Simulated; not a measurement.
Species: Pa IV. Configuration: [Hg] 5f2 6p4 6d2 (not the ground configuration). Calculated with a radial shooting solver on a logarithmic mesh with Libxc functionals: Dirac Kohn-Sham, PBEsol, spin-unpolarised, spherical densities, finite nucleus; open shells fill j = l - 1/2 first; Fermi nuclear charge, rms radius 5.6995 fm.

Radial electron density D(r) = 4 pi r^2 rho(r):

```
   r/bohr * D(r) (the largest magnitude, 175, reaches the edge; | marks zero)
 0.002174 |                 *
 0.002531 |                    *
  0.00297 |                       *
 0.003458 |                           *
 0.004025 |                               *
 0.004686 |                                  *
 0.005455 |                                      *
 0.006351 |                                        *
 0.007393 |                                          *
 0.008607 |                                           *
  0.01002 |                                           *
  0.01166 |                                          *
  0.01358 |                                        *
  0.01581 |                                      *
   0.0184 |                                      *
  0.02142 |                                       *
  0.02494 |                                          *
  0.02904 |                                              *
   0.0338 |                                                   *
  0.03935 |                                                      *
  0.04581 |                                                      *
  0.05333 |                                                   *
  0.06209 |                                               *
  0.07286 |                                            *
  0.08482 |                                             *
  0.09875 |                                                 *
    0.115 |                                                    *
   0.1338 |                                                   *
   0.1558 |                                           *
   0.1814 |                                   *
   0.2111 |                                *
   0.2458 |                                  *
   0.2862 |                                     *
   0.3331 |                                   *
   0.3878 |                            *
   0.4515 |                   *
   0.5256 |              *
   0.6119 |           *
   0.7123 |          *
   0.8293 |         *
   0.9654 |      *
    1.124 |    *
    1.308 |   *
    1.523 |  *
    1.787 | *
    2.081 |*
    2.422 |*
     2.82 *
    3.283 *
    3.822 *
     4.45 *
     5.18 *
     6.03 *
     7.02 *
```

D(r) has 4 maxima, at r = 0.00903, 0.0430, 0.120, 0.298 bohr, and minima at 0.0184, 0.0752, 0.213 bohr, inside which lie 2.07, 10.88, 30.21 electrons.

Time and hardware: the run behind this needed 0.23 s of wall time on one thread (processor not recorded).
